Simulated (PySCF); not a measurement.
## Cf⁹³⁺: ionisation energy

Cf⁹³⁺ [He] 2s2 2p1 (2P) → Cf⁹⁴⁺ [He] 2s2 (1S), as a difference of total energies. Calculation: PySCF 2.14, in an uncontracted even-tempered set (15 s from 86 bohr⁻², ratio 2.5; 12 p from 110 bohr⁻², ratio 2.5; 5 d from 410 bohr⁻², ratio 2.7; 4 f from 610 bohr⁻², ratio 2.7); scalar relativity by spin-free X2C-1e. Correlated levels: nothing frozen; virtual orbitals above 40 to 60 times the deepest correlated orbital energy dropped. The calculations carry no spin-orbit coupling.

```csv
method,ionisation energy (eV)
UHF,33087.2
MP2 (all electrons),33087.6
SCS-MP2 (all electrons),33087.4
CCSD (all electrons),33087.6
CCSD(T) (all electrons),33087.6
```

A first-order spin-orbit estimate (lowest level to lowest level, LS coupling) adds 3209.5 eV.

For this ion Breit and QED terms and the two-electron picture change, all absent here, outweigh the differences among the correlated methods.

First order in ζ underestimates the shift of j = l − 1/2 levels at high Z.

For comparison: 37100 ± 400 eV (theoretical estimate listed by NIST; NIST Atomic Spectra Database, ionization energies).
